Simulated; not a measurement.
C₁₀H₈Br₂MnN₂⁺, that is Mn(bpy)Br2 with one electron fewer. The state is a quintet with charge 1. Geometry PBE-D4/def2-SVP, that of the neutral sextet; atoms count from 1.

```csv
atom,x (Å),y (Å),z (Å)
Mn1,0.101,-0.069,-2.522
N2,-0.504,1.193,-0.868
C3,-0.883,2.476,-1.025
C4,-1.055,3.343,0.057
C5,-0.793,2.862,1.351
C6,-0.371,1.539,1.513
C7,-0.238,0.716,0.378
C8,0.205,-0.694,0.434
C9,0.245,-1.453,1.620
C10,0.676,-2.782,1.565
C11,1.040,-3.333,0.325
C12,0.955,-2.526,-0.814
N13,0.568,-1.238,-0.758
H14,-1.031,2.811,-2.065
H15,-1.379,4.379,-0.116
H16,-0.901,3.520,2.226
H17,-0.126,1.152,2.512
H18,-0.078,-1.013,2.573
H19,0.713,-3.391,2.481
H20,1.375,-4.376,0.235
H21,1.186,-2.918,-1.819
Br22,1.532,1.495,-3.630
Br23,-1.237,-1.695,-3.655
```

Single mean-field runs in def2-TZVP are fitted with def2-universal-jkfit. The charge 1 quintet is spin-contaminated (final ⟨S²⟩ up to 6.40, 6.00 for a pure state).

(1) Estimate the Mulliken populations from the PBE0/def2-TZVP orbitals of the program.

(2) Where does the spin sit?

(3) And the Mayer bond orders between heavy atoms (over 0.3)?

Answers

(1) 
```tsv
atom	charge (e)	spin (α − β)	d electrons
Mn1	0.62	4.49	5.26
N2	-0.20	-0.04	–
C3	-0.03	0.01	–
C4	-0.08	0.00	–
C5	-0.09	0.01	–
C6	-0.16	0.00	–
C7	0.23	0.01	–
C8	0.23	0.01	–
C9	-0.16	0.00	–
C10	-0.09	0.01	–
C11	-0.08	0.00	–
C12	-0.03	0.01	–
N13	-0.20	-0.04	–
H14	0.18	0.00	–
H15	0.18	0.00	–
H16	0.18	0.00	–
H17	0.16	0.00	–
H18	0.16	0.00	–
H19	0.18	0.00	–
H20	0.18	0.00	–
H21	0.18	0.00	–
Br22	-0.20	-0.22	–
Br23	-0.20	-0.22	–
```
Mulliken values depend strongly on the basis.

(2) Summed by element: Mn 4.49, N -0.09, C 0.04, H 0.00, Br -0.44, of 4 unpaired in all. Largest on single atoms: Mn1 4.49, Br22 -0.22, Br23 -0.22.

(3) Mn1–N2 0.50 (2.17 Å); Mn1–N13 0.50 (2.17 Å); Mn1–Br22 1.02 (2.39 Å); Mn1–Br23 1.02 (2.39 Å); N2–C3 1.42 (1.35 Å); N2–C7 1.17 (1.36 Å); C3–C4 1.46 (1.40 Å); C4–C5 1.44 (1.40 Å); C5–C6 1.45 (1.40 Å); C6–C7 1.43 (1.41 Å); C7–C8 1.01 (1.48 Å); C8–C9 1.43 (1.41 Å); C8–N13 1.17 (1.36 Å); C9–C10 1.45 (1.40 Å); C10–C11 1.44 (1.40 Å); C11–C12 1.46 (1.40 Å); C12–N13 1.42 (1.35 Å).
